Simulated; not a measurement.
A set of 12 reactions (ligand exchange), with CCSD(T)/CBS values in kJ/mol:

```
                                                               reaction      ΔE
          `Cl[SiH](Cl)[GeH3]` + `N[SiH3]` → `[SiH3]N[SiH](Cl)Cl` + GeH₄   -65.4
   `OC(S)S[SiH3]` + `[NH2][AlH][Cl]` → `[SiH3][NH][AlH][Cl]` + `OC(S)S`     8.3
                       `C[CH2][SnH2][F]` + HBr → `[F][SnH2][Br]` + `CC`  -121.8
                        `C[O][InH][Cl]` + CH₃OH → `C[O][InH][O]C` + HCl    97.6
                           `[SiH3]I` + `CC(=O)O` → `CC(=O)O[SiH3]` + HI     4.7
                              `OCBO[SiH3]` + HCl → `[SiH3]OBCl` + CH₃OH   -99.8
               `CN([SiH2]F)[SiH2]F` + CH₃OH → `CO[SiH2]F` + `CN[SiH2]F`   -40.2
`[NH]=[V]([NH2])([NH2])[OH]` + HCl → `[NH]=[V]([NH2])([NH2])[Cl]` + H₂O   -51.9
                            `C=C[SiH2]O` + `OCS` → `O[SiH2]OCS` + `C=C`  -120.9
          `N[SiH2][GeH2][NH2]` + `OBF` → `[NH2][GeH2][O]BF` + `N[SiH3]`   -40.1
                    `C=C(N)S[SiH3]` + `OBCO` → `OCBO[SiH3]` + `C=C(N)S`   -13.1
                     `C=C[Si](C)(F)Cl` + HCl → `C=C[Si](F)(Cl)Cl` + CH₄   -94.8
```

Gas-phase electronic energies from the program, PBE0-D4/def2-TZVP geometries. CCSD(T)/CBS adds triple-zeta CCSD(T) − MP2 to the extrapolated MP2 energy (def2 sets, frozen cores). This one scheme is used for every species. Functionals use def2-TZVPP. B3LYP here is the variant with VWN-RPA as its local correlation; programs differ in this. def2 core potentials past Kr. For Br, Ge, I, In, Sn, V outer-core shells are correlated without core-valence functions, which leaves a few kJ/mol of doubt a bond. Scalar relativity is left out up to krypton. One conformer a species, not always the lowest.

**Question.** Give the mean, mean absolute and largest difference (level minus CCSD(T)/CBS, kJ/mol) for: PBE0-D4, B3LYP-D4, ωB97X-V, ωB97M-V, B2PLYP, r2SCAN, PBE0, B3LYP, HF/def2-TZVPP, SCS-MP2/def2-TZVPP, MP2/def2-QZVPP, SCS-MP2/def2-QZVPP, HF/CBS(def2), CCSD/CBS(def2). (An estimate is asked.)

**Answer.** The calculation gave: 
| level | mean | mean absolute | largest |
| --- | --- | --- | --- |
| PBE0-D4 | 5.2 | 6.0 | 13.7 |
| B3LYP-D4 | -0.9 | 2.7 | 4.8 |
| ωB97X-V | 0.0 | 2.2 | 7.9 |
| ωB97M-V | 0.0 | 2.2 | 5.8 |
| B2PLYP | -3.5 | 3.8 | -7.7 |
| r2SCAN | 0.4 | 4.1 | -7.5 |
| PBE0 | 4.8 | 6.6 | 11.5 |
| B3LYP | -1.6 | 4.9 | -11.6 |
| HF/def2-TZVPP | -9.1 | 14.0 | -28.7 |
| SCS-MP2/def2-TZVPP | -5.3 | 5.8 | -16.5 |
| MP2/def2-QZVPP | -3.4 | 4.6 | -25.1 |
| SCS-MP2/def2-QZVPP | -5.1 | 5.1 | -17.8 |
| HF/CBS(def2) | -10.1 | 14.7 | -31.2 |
| CCSD/CBS(def2) | -0.6 | 1.9 | -5.1 |

The largest T1 diagnostic in the set is 0.031, for `[NH]=[V]([NH2])([NH2])[Cl]` (customary mark 0.02).

CCSD(T)/CBS is a level of theory with its own doubt, and the functionals carry their triple-zeta basis error, so these figures describe this set and don't rank the functionals.

Wall times of runs on species here (2 to 13 atoms): PBE0-D4/def2-TZVPP single point (41 runs), 0.2 to 11 s each on 2 to 4 threads, plus one NVIDIA H100 GPU for 2 of the runs; B97M-V/def2-TZVPP single point (35 runs), 0.55 to 22 s each on 2 to 4 threads; wB97M-V/def2-TZVPP single point (41 runs), 0.55 to 28 s each on 2 to 4 threads, plus one NVIDIA H100 GPU for 2 of the runs; CCSD(T)/def2-QZVPP single point (13 runs), 0.95 s to 4.8 min each on 2 to 4 threads, plus one NVIDIA H100 GPU for 3 of the runs; PBE0-D4/def2-TZVP relaxation (41 runs), 0.65 s to 5 min each on 2 to 4 threads, plus one NVIDIA H100 GPU for 2 of the runs; PBE0-D4/def2-TZVP vibrational analysis (35 runs), 0.8 s to 6.2 min each on 2 to 4 threads. They ran on various AMD EPYC, Arm Neoverse and Intel Xeon processors (where recorded). Some hosts and some GPUs were shared, so the times are rough. The program was a development build.
